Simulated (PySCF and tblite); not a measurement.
Results of a calculation; reference values are marked as such.
System: C7H9N, numbered as in [CH:1]#[C:2][C:3]1=[CH:4][CH2:5][NH:6][CH2:7][CH2:8]1.

For the pyramidal inversion at N6: electronic barrier 5.90 kcal/mol, zero-point change -1.33 kcal/mol, thermal and entropy terms at 250 K a further -0.05 kcal/mol (symmetry numbers apart). The minimum is C1, the saddle C1. Level: B3LYP/pcSseg-1 + D3(BJ), IEF-PCM dimethylsulfoxide on GFN2-xTB stationary points, with GFN2-xTB thermal terms. Rates follow Eyring's equation with the number of equivalent paths and no tunnelling. Programs: tblite and PySCF.

(1) How many equivalent paths lead out of the minimum?

(2) Work out the rate at 250 K.

Results:

(1) 1: the symmetry number of the minimum is 1, that of the saddle displaced along its mode 1.

(2) ΔG‡ = 4.52 kcal/mol; k_B T/h = 5.2×10¹² s⁻¹; exp(−ΔG‡/RT) = 0.00011; times 1 gives k = 5.8×10⁸ s⁻¹.

The calculation behind this (17 atoms in its input) took 3.6 min of wall time on one thread of AMD EPYC, with a peak memory of 1 GiB. The host was shared, so the time is rough.
